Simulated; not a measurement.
Two members of one family (Oligo(furan), aryl ends), computed with an electronic-structure code in the gas phase. Binding counts from free atoms in the multiplicity of their measured ground term, without zero-point energy. Sets without diffuse functions give affinities that are too small. A dash marks a value that wasn't run or was left out as unsound. The structures are stationary points that may keep the symmetry of their start. Remarks come from the PBE and PBE0 runs and from stability tests at other levels; not every state was tested. A HOMO above zero means that the electron is unbound at that level and held by the basis, or that self-interaction error raises the level; the energy of removing that electron tells which.

First: COc1ccc(-c2ccc(-c3ccc(-c4ccc(-c5ccc(-c6ccc(C(F)=C(F)F)cc6)o5)o4)o3)o2)cc1 (singlet, charge 0, r2SCAN-D4/def2-SVP geometry).

Cartesian coordinates in Å:
```
C -10.498 6.921 -0.456
O -9.380 6.555 -1.234
C -8.461 5.724 -0.689
C -8.537 5.196 0.612
C -7.533 4.346 1.074
C -6.434 4.000 0.267
C -5.398 3.116 0.760
C -5.197 2.453 1.958
C -3.982 1.733 1.836
C -3.504 1.996 0.566
C -2.342 1.578 -0.147
C -1.863 1.850 -1.416
C -0.646 1.134 -1.546
C -0.454 0.469 -0.349
C 0.569 -0.402 0.130
C 0.753 -1.075 1.325
C 1.969 -1.792 1.195
C 2.455 -1.512 -0.070
C 3.622 -1.923 -0.779
C 4.112 -1.628 -2.038
C 5.327 -2.348 -2.165
C 5.513 -3.042 -0.982
C 6.541 -3.940 -0.505
C 7.663 -4.244 -1.302
C 8.650 -5.108 -0.849
C 8.559 -5.709 0.426
C 9.627 -6.607 0.840
F 10.635 -6.770 -0.043
C 9.757 -7.314 1.981
F 8.888 -7.302 2.972
F 10.779 -8.098 2.234
C 7.438 -5.404 1.227
C 6.453 -4.539 0.770
O 4.468 -2.777 -0.141
O 1.603 -0.666 -0.718
O -1.486 0.737 0.503
O -4.361 2.833 -0.084
C -6.373 4.540 -1.038
C -7.367 5.387 -1.506
H -10.197 7.464 0.459
H -11.108 7.584 -1.082
H -11.099 6.040 -0.167
H -9.372 5.439 1.271
H -7.608 3.945 2.088
H -5.853 2.482 2.826
H -3.502 1.096 2.577
H -2.345 2.490 -2.152
H 0.021 1.099 -2.405
H 0.080 -1.045 2.180
H 2.447 -2.437 1.929
H 3.642 -0.972 -2.767
H 5.990 -2.360 -3.028
H 7.765 -3.795 -2.294
H 9.511 -5.329 -1.483
H 7.331 -5.847 2.219
H 5.592 -4.316 1.405
H -5.529 4.286 -1.682
H -7.327 5.808 -2.514
```

| level | HOMO (eV) | LUMO (eV) | gap (eV) | vertical IE (eV) | vertical EA (eV) | vertical triplet (eV) | binding per atom (eV) |
| --- | --- | --- | --- | --- | --- | --- | --- |
| PBE-D4/def2-SVP | -4.24 | -2.48 | 1.75 | 5.67 | 1.15 | 1.69 | 5.61 |
| r2SCAN-D4/def2-SVP | -4.39 | -2.52 | 1.86 | – | – | – | 5.39 |
| PBE0-D4/def2-SVP | -5.00 | -1.95 | 3.05 | 6.01 | 1.03 | 1.98 | 5.44 |

Remarks: HOMO above zero (-1 doublet).

Second: C39H23F3O7 (singlet, charge 0, r2SCAN-D4/def2-SVP geometry).

Cartesian coordinates in Å:
```
C 8.479 -5.598 8.810
O 7.526 -6.109 7.905
C 6.828 -5.231 7.147
C 6.983 -3.837 7.195
C 6.208 -3.024 6.366
C 5.267 -3.570 5.474
C 4.465 -2.722 4.616
C 3.490 -2.972 3.667
C 3.071 -1.715 3.160
C 3.818 -0.763 3.830
C 3.865 0.661 3.771
C 4.615 1.609 4.446
C 4.204 2.869 3.949
C 3.226 2.618 3.000
C 2.448 3.479 2.168
C 2.404 4.859 2.035
C 1.428 5.135 1.048
C 0.931 3.909 0.635
C -0.062 3.547 -0.326
C -0.871 4.298 -1.165
C -1.661 3.377 -1.893
C -1.289 2.117 -1.458
C -1.714 0.802 -1.804
C -1.335 -0.457 -1.370
C -2.127 -1.380 -2.096
C -2.943 -0.632 -2.929
C -3.943 -0.993 -3.883
C -4.442 -2.216 -4.302
C -5.430 -1.928 -5.275
C -5.481 -0.552 -5.403
C -6.265 0.348 -6.218
C -7.232 -0.143 -7.119
C -7.985 0.722 -7.901
C -7.805 2.119 -7.817
C -8.627 2.969 -8.666
F -9.510 2.331 -9.461
C -8.636 4.313 -8.780
F -9.435 4.965 -9.594
F -7.854 5.128 -8.100
C -6.838 2.615 -6.915
C -6.087 1.747 -6.134
O -4.571 0.010 -4.551
O -2.689 0.696 -2.750
O -0.319 2.221 -0.506
O 1.552 2.906 1.316
O 3.022 1.274 2.893
O 4.660 -1.373 4.710
C 5.125 -4.976 5.441
C 5.890 -5.791 6.259
H 8.011 -4.940 9.565
H 9.275 -5.036 8.290
H 8.923 -6.465 9.316
H 7.701 -3.373 7.872
H 6.334 -1.940 6.409
H 3.118 -3.951 3.370
H 2.319 -1.511 2.401
H 5.366 1.401 5.205
H 4.574 3.849 4.244
H 3.007 5.578 2.587
H 1.120 6.111 0.679
H -0.886 5.384 -1.238
H -2.415 3.590 -2.648
H -0.575 -0.667 -0.620
H -2.109 -2.466 -2.023
H -4.130 -3.195 -3.944
H -6.034 -2.649 -5.821
H -7.396 -1.220 -7.207
H -8.728 0.319 -8.592
H -6.670 3.688 -6.821
H -5.344 2.146 -5.441
H 4.403 -5.433 4.758
H 5.784 -6.879 6.236
```

Estimate how these quantities change from the first to the second (second minus first).


| level | Δ HOMO (eV) | Δ LUMO (eV) | Δ gap (eV) | Δ vertical IE (eV) | Δ vertical EA (eV) | Δ vertical triplet (eV) | Δ binding per atom (eV) |
| --- | --- | --- | --- | --- | --- | --- | --- |
| PBE-D4/def2-SVP | 0.12 | -0.04 | -0.16 | -0.26 | 0.18 | -0.15 | 0.05 |
| r2SCAN-D4/def2-SVP | 0.13 | -0.04 | -0.18 | – | – | – | 0.04 |
| PBE0-D4/def2-SVP | 0.15 | -0.04 | -0.20 | -0.24 | 0.13 | -0.10 | 0.05 |

Wall-clock times with 58 to 72 atoms in the input: r2SCAN-D4/def2-SVP single point (2 runs), 7 to 9.5 s each; PBE-D4/def2-SVP single point (8 runs), 5.5 to 17 s each; PBE0-D4/def2-SVP single point (8 runs), 4.5 to 29 s each; r2SCAN-D4/def2-SVP relaxation (2 runs), 66 s to 2 min each. They ran on one NVIDIA H100 GPU, with 2 to 4 threads of AMD EPYC 7R13. Launch command of the longest: `dft run in.yaml --threads 4 --pin off --events-out ev --progress --plain --max-ram 66560MiB --backend cuda --devices 0, --max-vram 37GiB`. The times give a sense of scale, and aren't a controlled comparison. The hosts and some GPUs were shared, and the program was a development build.
